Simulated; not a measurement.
Results of a calculation; reference values are marked as such.
Species: Li. Configuration: [He] 2s1.

Code: a radial shooting solver on a logarithmic mesh with Libxc functionals. Model: Dirac Kohn-Sham, BP86, spin-unpolarised, spherical densities, finite nucleus; Fermi nuclear charge, rms radius 2.444 fm.

Energy parts (eV):
| part | energy |
|---|---|
| total | -203.333 |
| kinetic | 201.897 |
| electron-nucleus | -465.781 |
| Hartree | 109.782 |
| exchange-correlation | -49.231 |

Orbitals (lengths in bohr, moments of r in powers of bohr; r(max) is where P^2 peaks; r(90%) holds 90 % of the orbital's charge):
| orbital | occ. | eigenvalue (eV) | r(90%) | r(max) |
|---|---|---|---|---|
| 1s1/2 | 2 | -52.0488 | 1.05 | 0.3610 |
| 2s1/2 | 1 | -2.9599 | 6.17 | 3.137 |
| 2p1/2 | 0 | -1.1668 | 8.13 | 3.918 |
| 2p3/2 | 0 | -1.1667 | 8.13 | 3.918 |

The highest occupied level is 2s1/2 at -2.960 eV. Summed over all electrons, <r^2> = 19.19 bohr^2, which gives a Langevin (diamagnetic) susceptibility term of -15.2 x 10^-6 cm^3/mol. For comparison, the ionisation energy in NIST's Atomic Spectra Database is 5.392 eV (measured). In exact Kohn-Sham theory the highest level is minus the ionisation energy, but local and semilocal functionals leave it too shallow, through self-interaction and a potential that decays too fast; potentials with the right tail come closer. The density falls to 0.001 e/bohr^3 at r = 4.17 bohr. The electron density at the nucleus is 14.1 e/bohr^3.

Beside tabulated values, note that spin-unpolarised runs miss the spin-polarisation part of the exchange energy of open shells.

Timing: the run behind this needed 0.03 s of wall time on one thread (processor not recorded).
